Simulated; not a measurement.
Relaxation of C2H5NSi (intended: SMILES C[SiH2]C#N; positions of C3 and N4 exchanged; pre-relaxed with PBE0/def2-TZVP). Method: frozen-core MP2/def2-TZVP, restricted as run.

Input:
```yaml
crystal:
  periodic: [false, false, false]
  atoms:
    - { symbol: C, position_ang: [-1.197547, 0.333719, -0.042891] }
    - { symbol: Si, position_ang: [0.379947, -0.641484, -0.041224] }
    - { symbol: C, position_ang: [2.614292, 1.205173, 0.291601] }
    - { symbol: N, position_ang: [1.724765, 0.455693, 0.157635] }
    - { symbol: H, position_ang: [-1.319712, 0.875511, 0.897159] }
    - { symbol: H, position_ang: [-2.052119, -0.336483, -0.16649] }
    - { symbol: H, position_ang: [-1.206518, 1.055606, -0.862011] }
    - { symbol: H, position_ang: [0.605924, -1.350518, -1.321749] }
    - { symbol: H, position_ang: [0.450868, -1.597218, 1.08797] }
basis:
  gaussian: { orbitals: def2-TZVP }
correlation:
  method: mp2
scf:
  omitted_lower_state_checks: [cluster_reference, increment]
magnetization:
  spin_polarized: false
relax:
  f_tol: 0.004
  max_steps: 150
  escape_saddle: false
```

Output:

```
[...]
8 core orbitals not correlated
reference -11486.18987498 eV, -422.1096922864 hartree; 11, 11 occupied and 141, 141 virtual orbitals, 1178 factors
densities: 0.56 GiB planned
second order -16.48254639 eV of doubles, -0.00000000 eV of singles
the calculation of the forces begins
relax step   1: F+E_penalty+E_count = -11502.67242137 eV  Δ(F+E_penalty+E_count) = +0.000e0 eV  max|allowed force component| = 9.616e-1 eV/Å  Δτ_max = 0.0000 Å  (62 SCF iters, accepted)
these checks for a lower state are left out or cut short: starts, cluster_reference, orbital_swaps, neighbouring_geometries, increment
integrals: 0.18 GiB planned
1178 factors; integrals over basis functions are off by at most 3.0e-4 eV
mean field: 0.52 GiB planned
mean field -11486.15828192 eV, -422.1085312629 hartree, gradient 7.2e-6 eV, S^2 0.000000; 0 other end points of the search recorded, 0 dependent functions left out
8 core orbitals not correlated
reference -11486.15828192 eV, -422.1085312629 hartree; 11, 11 occupied and 141, 141 virtual orbitals, 1178 factors
densities: 0.56 GiB planned
second order -16.52450736 eV of doubles, -0.00000000 eV of singles
the calculation of the forces begins
relax step   2: F+E_penalty+E_count = -11502.68278928 eV  Δ(F+E_penalty+E_count) = -1.037e-2 eV  max|allowed force component| = 1.432e-1 eV/Å  Δτ_max = 0.0109 Å  (58 SCF iters, accepted)
these checks for a lower state are left out or cut short: starts, cluster_reference, orbital_swaps, neighbouring_geometries, increment
integrals: 0.18 GiB planned
1178 factors; integrals over basis functions are off by at most 3.0e-4 eV
mean field: 0.52 GiB planned
mean field evaluation 32: about -11485.7720 eV, gradient 7.5e-3 eV
mean field -11486.15345219 eV, -422.1083537737 hartree, gradient 7.3e-6 eV, S^2 0.000000; 0 other end points of the search recorded, 0 dependent functions left out
8 core orbitals not correlated
reference -11486.15345219 eV, -422.1083537737 hartree; 11, 11 occupied and 141, 141 virtual orbitals, 1178 factors
densities: 0.56 GiB planned
second order -16.53003535 eV of doubles, -0.00000000 eV of singles
the calculation of the forces begins
relax step   3: F+E_penalty+E_count = -11502.68348755 eV  Δ(F+E_penalty+E_count) = -6.983e-4 eV  max|allowed force component| = 4.986e-2 eV/Å  Δτ_max = 0.0044 Å  (57 SCF iters, accepted)
these checks for a lower state are left out or cut short: starts, cluster_reference, orbital_swaps, neighbouring_geometries, increment
integrals: 0.18 GiB planned
1178 factors; integrals over basis functions are off by at most 3.0e-4 eV
mean field: 0.52 GiB planned
mean field -11486.15299722 eV, -422.1083370537 hartree, gradient 7.3e-6 eV, S^2 0.000000; 0 other end points of the search recorded, 0 dependent functions left out
8 core orbitals not correlated
reference -11486.15299722 eV, -422.1083370537 hartree; 11, 11 occupied and 141, 141 virtual orbitals, 1178 factors
densities: 0.56 GiB planned
second order -16.53055525 eV of doubles, -0.00000000 eV of singles
the calculation of the forces begins
relax step   4: F+E_penalty+E_count = -11502.68355247 eV  Δ(F+E_penalty+E_count) = -6.492e-5 eV  max|allowed force component| = 1.264e-2 eV/Å  Δτ_max = 0.0028 Å  (57 SCF iters, accepted)
these checks for a lower state are left out or cut short: starts, cluster_reference, orbital_swaps, neighbouring_geometries, increment
integrals: 0.18 GiB planned
1178 factors; integrals over basis functions are off by at most 3.0e-4 eV
mean field: 0.52 GiB planned
mean field -11486.15299951 eV, -422.1083371377 hartree, gradient 7.3e-6 eV, S^2 0.000000; 0 other end points of the search recorded, 0 dependent functions left out
8 core orbitals not correlated
reference -11486.15299951 eV, -422.1083371377 hartree; 11, 11 occupied and 141, 141 virtual orbitals, 1178 factors
densities: 0.56 GiB planned
second order -16.53056491 eV of doubles, -0.00000000 eV of singles
the calculation of the forces begins
mean field evaluation 64: about -11485.7623 eV, gradient 1.9e0 eV
relax step   5: F+E_penalty+E_count = -11502.68356442 eV  Δ(F+E_penalty+E_count) = -1.195e-5 eV  max|allowed force component| = 1.636e-2 eV/Å  Δτ_max = 0.0030 Å  (55 SCF iters, accepted)
these checks for a lower state are left out or cut short: starts, cluster_reference, orbital_swaps, neighbouring_geometries, increment
integrals: 0.18 GiB planned
1178 factors; integrals over basis functions are off by at most 3.0e-4 eV
mean field: 0.52 GiB planned
mean field -11486.15317770 eV, -422.1083436864 hartree, gradient 7.3e-6 eV, S^2 0.000000; 0 other end points of the search recorded, 0 dependent functions left out
8 core orbitals not correlated
reference -11486.15317770 eV, -422.1083436864 hartree; 11, 11 occupied and 141, 141 virtual orbitals, 1178 factors
densities: 0.56 GiB planned
second order -16.53040224 eV of doubles, -0.00000000 eV of singles
the calculation of the forces begins
relax step   6: F+E_penalty+E_count = -11502.68357995 eV  Δ(F+E_penalty+E_count) = -1.553e-5 eV  max|allowed force component| = 8.283e-3 eV/Å  Δτ_max = 0.0021 Å  (57 SCF iters, accepted)
these checks for a lower state are left out or cut short: starts, cluster_reference, orbital_swaps, neighbouring_geometries, increment
integrals: 0.18 GiB planned
1178 factors; integrals over basis functions are off by at most 3.0e-4 eV
mean field: 0.52 GiB planned
mean field -11486.15314291 eV, -422.1083424075 hartree, gradient 7.3e-6 eV, S^2 0.000000; 0 other end points of the search recorded, 0 dependent functions left out
8 core orbitals not correlated
reference -11486.15314291 eV, -422.1083424075 hartree; 11, 11 occupied and 141, 141 virtual orbitals, 1178 factors
densities: 0.56 GiB planned
second order -16.53045247 eV of doubles, -0.00000000 eV of singles
the calculation of the forces begins
relax step   7: F+E_penalty+E_count = -11502.68359537 eV  Δ(F+E_penalty+E_count) = -1.543e-5 eV  max|allowed force component| = 2.958e-3 eV/Å  Δτ_max = 0.0040 Å  (59 SCF iters, accepted)
these checks for a lower state are left out or cut short: cluster_reference, increment
integrals: 0.18 GiB planned
1178 factors; integrals over basis functions are off by at most 3.0e-4 eV
mean field: 0.52 GiB planned
mean field evaluation 96: about -11486.1531 eV, gradient 4.3e-4 eV
mean field -11486.15314291 eV, -422.1083424075 hartree, gradient 7.3e-6 eV, S^2 0.000000; 1 other end points of the search recorded, 0 dependent functions left out
8 core orbitals not correlated
reference -11486.15314291 eV, -422.1083424075 hartree; 11, 11 occupied and 141, 141 virtual orbitals, 1178 factors
densities: 0.56 GiB planned
second order -16.53045247 eV of doubles, -0.00000000 eV of singles
the calculation of the forces begins
Total energy: -11502.68359538 eV, -422.7158253311 hartree
Atom 0 at    -1.194840     0.331969    -0.042896 Å, force    -0.000736    -0.001146    -0.000165 eV/Å
Atom 1 at     0.373980    -0.658333    -0.043333 Å, force    -0.000566     0.001970     0.000165 eV/Å
Atom 2 at     2.606501     1.227261     0.293361 Å, force    -0.000491     0.000977     0.000068 eV/Å
Atom 3 at     1.721025     0.454530     0.157275 Å, force     0.002958    -0.001079     0.000080 eV/Å
Atom 4 at    -1.307624     0.874686     0.896561 Å, force    -0.000329    -0.000448     0.000315 eV/Å
Atom 5 at    -2.058834    -0.324505    -0.165696 Å, force     0.000381     0.000900     0.000117 eV/Å
Atom 6 at    -1.194595     1.054520    -0.860064 Å, force    -0.000280    -0.000371    -0.000438 eV/Å
Atom 7 at     0.604434    -1.357092    -1.318784 Å, force    -0.000431    -0.000342    -0.000655 eV/Å
Atom 8 at     0.449852    -1.603038     1.083575 Å, force    -0.000506    -0.000461     0.000512 eV/Å
Dipole moment:    -0.716116    -0.380808    -0.085065 e Å
Checks for a lower state left out: cluster_reference, increment
```

Vibrations at the relaxed geometry, end of the output:

```
Atom 1 at     0.373980    -0.658333    -0.043333 Å, force    -0.000564     0.001971     0.000165 eV/Å
Atom 2 at     2.606501     1.227261     0.293361 Å, force    -0.000487     0.000981     0.000069 eV/Å
Atom 3 at     1.721025     0.454530     0.157275 Å, force     0.002953    -0.001084     0.000079 eV/Å
Atom 4 at    -1.307624     0.874686     0.896561 Å, force    -0.000329    -0.000449     0.000313 eV/Å
Atom 5 at    -2.058834    -0.324505    -0.165696 Å, force     0.000380     0.000899     0.000117 eV/Å
Atom 6 at    -1.194595     1.054520    -0.860064 Å, force    -0.000280    -0.000373    -0.000436 eV/Å
Atom 7 at     0.604434    -1.357092    -1.318784 Å, force    -0.000431    -0.000341    -0.000655 eV/Å
Atom 8 at     0.449852    -1.603038     1.083575 Å, force    -0.000506    -0.000461     0.000512 eV/Å
Dipole moment:    -0.716117    -0.380808    -0.085065 e Å
Vibrations: 128.80 154.31 200.02 286.74 503.89 634.88 725.66 736.68 776.90 893.66 936.76 990.51 1300.96 1469.51 1473.24 2101.42 2323.42 2329.13 3071.49 3170.15 3178.29 cm⁻¹, zero-point energy 1.697744 eV
Checks for a lower state left out: cluster_reference, increment
```

Outcome: it keeps the bonding that the shown geometry already has, which is not the intended one, SMILES [C-]#[N+][SiH2]C; minimum. Another start of this set ends 6.81 kcal/mol lower at this level (the intended structure, SMILES C[SiH2]C#N; Cs). Bonds are judged by distance (1.2 times the sum of covalent radii, 1.32 for bridging hydrogen, 1.5 where pieces are held stiffly; atoms across a flat four-ring of two O, N, S or halogen bridges, and doubly bridged s-block atoms, are not joined).
